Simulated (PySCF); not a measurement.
Mayer bond orders and bond lengths

Species: Ag(py)(N(SiH3)2), C5H11AgN2Si2 (singlet state).
Cartesian coordinates in Å at the PBE0-D3(BJ)/def2-SVP level; atoms count from 1:
```
atom  x, y, z in Å
Ag1   -0.0427    0.0073   -0.6907
N2    -0.0188   -0.0072    1.4436
C3     1.1397   -0.0908    2.1111
C4     1.2013   -0.0940    3.4998
C5     0.0160   -0.0058    4.2239
C6    -1.1879    0.0812    3.5301
C7    -1.1605    0.0767    2.1405
H8     2.0475   -0.1577    1.5076
H9     2.1695   -0.1641    3.9980
H10    0.0299   -0.0052    5.3161
H11   -2.1432    0.1514    4.0526
H12   -2.0833    0.1418    1.5594
N13   -0.0675    0.0086   -2.7255
Si14  -0.0057    1.5239   -3.5369
Si15  -0.0353   -1.5057   -3.5401
H16    1.2690    1.7527   -4.3075
H17   -0.1159    2.6590   -2.5585
H18   -1.1173    1.7073   -4.5367
H19   -1.1468   -1.6618   -4.5445
H20   -0.1720   -2.6412   -2.5654
H21    1.2372   -1.7606   -4.3062
```

Bond orders from the PBE0/pcSseg-1 (def2-TZVP on Ag) density (PySCF). Isolated species at its PBE0-D3(BJ)/def2-SVP geometry, gas phase. Atoms past krypton carry effective core potentials; spin–orbit coupling is left out.

Question: Give the Mayer order of every bond between heavy atoms, beside its length.

Answer: 
| bond | length (Å) | Mayer order |
| --- | --- | --- |
| Ag1–N2 | 2.135 | 0.263 |
| Ag1–N13 | 2.035 | 0.622 |
| N2–C3 | 1.340 | 1.306 |
| N2–C7 | 1.340 | 1.305 |
| C3–C4 | 1.390 | 1.427 |
| C4–C5 | 1.392 | 1.414 |
| C5–C6 | 1.392 | 1.413 |
| C6–C7 | 1.390 | 1.429 |
| N13–Si14 | 1.720 | 1.002 |
| N13–Si15 | 1.720 | 1.002 |

By pair of heavy elements: Ag–N: lowest Ag1–N2 (0.263, 2.135 Å), highest Ag1–N13 (0.622, 2.035 Å). C–N: all 2 within 0.02 of one another (1.305 to 1.306). C–C: all 4 within 0.02 of one another (1.413 to 1.429). N–Si: all 2 within 0.02 of one another (1.002 to 1.002).

Question: And the bonds to hydrogen?

Answer: C–H: 0.95 to 0.97 (5 bonds); H–Si: 0.90 to 0.93 (6 bonds).

Question: Sum the orders of all bonds at each heavy atom with more than one neighbour.

Answer: Ag1 0.885, N2 2.874, C3 3.687, C4 3.801, C5 3.793, C6 3.802, C7 3.689, N13 2.626, Si14 3.737, Si15 3.737. Orders between atoms that aren't bonded are not in these sums.

Mayer orders depend on the basis set.

The run behind these numbers computed NMR shieldings as well. Hardware: Arm Neoverse V1, one thread (shared host). Cost: 2.1 min (with the writing of density and orbital grids), 1.5 GiB resident at most.
